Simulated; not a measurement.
Final energies of iminoborane in kcal/mol relative to the state "singlet", each level at its own relaxed geometry (unnamed code in def2-TZVP; correlated levels with the program's default frozen cores; open shells unrestricted; singlets unrestricted at PBE, unrestricted at r2SCAN, unrestricted at B3LYP (VWN5), unrestricted at PBE0, unrestricted at CCSD(T)). Saddle points were followed down their imaginary modes. Multiplicity 5 is not shown (unconverged, doubtful, dissociated or too high). A few starts can't show that the lowest structure is among them.

The multiplicity alone is fixed; the levels may sit in different spatial states of the open shells.

CCSD(T) started from a stationary point reached with PBE0/def2-TZVP, and so inherits that basin.

The structure taken as zero, at frozen-core CCSD(T)/def2-TZVP:

```xyz
4

B      0.5761     0.0146     0.0181
N     -0.6652    -0.0169    -0.0209
H      1.7477     0.0443     0.0548
H     -1.6587    -0.0420    -0.0519
```
Charge 0, spin multiplicity 1.

| state | ends at CCSD(T) as | PBE | r2SCAN | B3LYP (VWN5) | PBE0 | CCSD(T) |
|---|---|---|---|---|---|---|
| singlet | bonds of the start (C∞v) | 0.0 | 0.0 | 0.0 | 0.0 | 0.0 |
| triplet | bonds of the start (Cs) | 93.1 | 87.8 | 94.2 | 91.1 | 96.9 |
